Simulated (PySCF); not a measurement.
Isomers of [C6H11F3N]+ (charge +1). The calculation used PBE0-D3(BJ)/def2-SVP geometry optimisation, gas phase in PySCF. Energies are electronic, without zero-point or thermal terms, for one conformer each. No frequencies were run at this level. Point groups hold within 0.08 Å.

Question: Rank from lowest to highest electronic energy at this level (kcal/mol).
A. `[CH2:1]=[CH:2][CH2:3][C@H:4]([NH2+:5][CH3:6])[C:7]([F:8])([F:9])[F:10]` (charge +1) with C1–C2–C3–C4 107°, C2–C3–C4–N5 -55°, C3–C4–N5–C6 154°
B. `[F:1][C:2]([F:3])([F:4])[CH2:5][NH+:6]1[CH2:7][CH2:8][CH2:9][CH2:10]1` (charge +1) with C2–C5–N6–C7 -167°, C5–N6–C7–C8 -170°, N6–C7–C8–C9 34°, C7–C8–C9–C10 -14°, C8–C9–C10–N6 -11°
C. `[CH3:1][NH2+:2][C@H:3]1[CH2:4][C@@H:5]([C:6]([F:7])([F:8])[F:9])[CH2:10]1` (charge +1) with C1–N2–C3–C4 75°, N2–C3–C4–C5 104°, C3–C4–C5–C6 -106°, C4–C5–C10–C3 -10°, N2–C3–C10–C5 -105°
D. `[CH3:1]/[CH:2]=[N+:3](\[CH3:4])[CH2:5][CH2:6][C:7]([F:8])([F:9])[F:10]` (charge +1) with C2–N3–C5–C6 -107°, N3–C5–C6–C7 56°

Answer: B (0.0), D (3.7), C (7.9), A (18.2).

Neighbours under 5.0 kcal/mol apart (FC(F)(F)C[NH+]1CCCC1 and C/C=[N+](\C)CCC(F)(F)F; C/C=[N+](\C)CCC(F)(F)F and C[NH2+][C@H]1C[C@@H](C(F)(F)F)C1) can change places with a better method, another conformer or zero-point energy.

| SMILES | E (Eh) | E rel (kcal/mol) | dipole about centre of mass (D) | point group | A, B, C (MHz) |
| --- | --- | --- | --- | --- | --- |
| FC(F)(F)C[NH+]1CCCC1 | -588.27068 | 0.0 | 6.59 | C1 | 2959, 738.0, 682.6 |
| C/C=[N+](\C)CCC(F)(F)F | -588.26483 | 3.7 | 7.85 | C1 | 2164, 895.0, 818.8 |
| C[NH2+][C@H]1C[C@@H](C(F)(F)F)C1 | -588.25810 | 7.9 | 9.48 | C1 | 2306, 886.1, 830.1 |
| C=CC[C@H]([NH2+]C)C(F)(F)F | -588.24163 | 18.2 | 6.79 | C1 | 1843, 930.8, 731.7 |

Cost: 4 timed runs behind this (PBE0-D3(BJ)/def2-SVP geometry optimisation; inputs of 21 atoms) took 2.8 to 4.2 min of wall time each, on one thread of Intel Xeon Platinum 8488C or Intel Xeon at 2.8 GHz (where recorded). Some hosts were shared with other jobs.
